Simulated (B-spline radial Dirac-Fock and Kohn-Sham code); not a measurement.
**Satellites and hypersatellites of the K lines of Fm¹⁴⁺**

System: fermium as Fm¹⁴⁺, [Xe] 4f14 5d10 5f5 6s2 6p1.

Calculated with a radial finite-basis atomic code, using relaxed Dirac-Fock hole states (ΔSCF) with Breit and QED corrections and a finite nucleus. Each two-hole energy is an average over J within one jj subconfiguration, not an observable level; in light atoms, where LS coupling holds, the j-resolved values are not observed lines, and for a K spectator the Kα1 hypersatellite is nearly forbidden. The model has no electron correlation.

Lines without a spectator: Kα2 (K-L2) 115278.2 eV, Kα1 (K-L3) 121052.5 eV, Kβ3 (K-M2) 135133.1 eV, Kβ1 (K-M3) 136503.2 eV. Shifts in eV with one spectator hole (a dash: not computed, or left out as unreliable):

| spectator hole | Kα2 | Kα1 | Kβ3 | Kβ1 |
| --- | --- | --- | --- | --- |
| K (1s) | +1639.3 | +1892.5 | +2164.4 | +2226.0 |
| L2 (2p1/2) | +244.3 | +369.9 | – | +607.5 |
| L3 (2p3/2) | +116.7 | +153.0 | +337.8 | – |
| M2 (3p1/2) | – | +65.9 | +105.4 | +127.5 |
| M3 (3p3/2) | +20.86 | – | +65.9 | +71.3 |
| M4 (3d3/2) | +5.36 | +4.07 | – | – |
| M5 (3d5/2) | -1.18 | +5.44 | – | – |
